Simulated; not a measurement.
Species: Rg I. Configuration: [Rn] 5f14 6d10 7s1 (a chosen configuration; the ground configuration is not known).

All-electron calculation, Dirac Kohn-Sham, XLYP, spin-unpolarised, spherical densities, finite nucleus; Fermi nuclear charge, rms radius 6.05 fm (estimated from 0.836 A^(1/3) + 0.57 fm). Program: a radial shooting solver on a logarithmic mesh with Libxc functionals.

Energy parts (eV):
| part | energy |
|---|---|
| total | -1257197.40 |
| kinetic | 1776016.58 |
| electron-nucleus | -3464618.47 |
| Hartree | 450293.04 |
| exchange-correlation | -18888.55 |

Orbitals (lengths in bohr, moments of r in powers of bohr; <r^-3> diverges for s and p1/2; r(max) is where P^2 peaks):
\begin{tabular}{lrrrrr}
orbital & occ. & eigenvalue (eV) & <r^-3> & <r^4> & r(max) \\ \hline
1s1/2 & 2 & -186735.0 & - & 6.625e-08 & 0.005412 \\
2s1/2 & 2 & -37760.03 & - & 7.991e-06 & 0.03526 \\
2p1/2 & 2 & -36800.46 & - & 4.172e-06 & 0.02311 \\
2p3/2 & 4 & -26498.45 & 71580 & 0.00001222 & 0.03495 \\
3s1/2 & 2 & -10080.69 & - & 0.0002877 & 0.1014 \\
3p1/2 & 2 & -9605.354 & - & 0.0002319 & 0.09222 \\
3p3/2 & 4 & -7120.961 & 19370 & 0.0005027 & 0.1152 \\
3d3/2 & 4 & -6368.067 & 3508 & 0.0003029 & 0.08711 \\
3d5/2 & 6 & -5938.489 & 2352 & 0.0003688 & 0.09275 \\
4s1/2 & 2 & -2855.490 & - & 0.005420 & 0.2246 \\
4p1/2 & 2 & -2622.331 & - & 0.005219 & 0.2188 \\
4p3/2 & 4 & -1917.639 & 5652 & 0.01016 & 0.2609 \\
4d3/2 & 4 & -1552.762 & 999.6 & 0.009654 & 0.2469 \\
4d5/2 & 6 & -1437.800 & 646.1 & 0.01134 & 0.2577 \\
4f5/2 & 6 & -958.6145 & 175.2 & 0.009366 & 0.2110 \\
4f7/2 & 8 & -924.9378 & 158.9 & 0.01009 & 0.2156 \\
5s1/2 & 2 & -726.9742 & - & 0.07941 & 0.4482 \\
5p1/2 & 2 & -623.1696 & - & 0.08689 & 0.4524 \\
5p3/2 & 4 & -423.1718 & 1596 & 0.1687 & 0.5319 \\
5d3/2 & 4 & -271.4794 & 253.8 & 0.2264 & 0.5507 \\
5d5/2 & 6 & -243.0120 & 160.4 & 0.2691 & 0.5734 \\
5f5/2 & 6 & -65.3610 & 31.44 & 0.6324 & 0.6211 \\
5f7/2 & 8 & -59.5359 & 27.94 & 0.7028 & 0.6339 \\
6s1/2 & 2 & -124.7067 & - & 1.451 & 0.8943 \\
6p1/2 & 2 & -88.0489 & - & 1.980 & 0.9409 \\
6p3/2 & 4 & -48.0753 & 294.1 & 4.796 & 1.139 \\
6d3/2 & 4 & -8.0772 & 25.99 & 25.46 & 1.396 \\
6d5/2 & 6 & -5.3571 & 14.44 & 42.51 & 1.492 \\
7s1/2 & 1 & -8.3459 & - & 96.28 & 2.163 \\
\end{tabular}

The highest occupied level is 6d5/2 at -5.357 eV. The electron density at the nucleus is 3.2e+07 e/bohr^3. The density falls to 0.001 e/bohr^3 at r = 4.40 bohr. Summed over all electrons, <r^2> = 79.45 bohr^2, which gives a Langevin (diamagnetic) susceptibility term of -62.9 x 10^-6 cm^3/mol.

Cost: the calculation behind this took 0.28 s on one thread (processor not recorded).
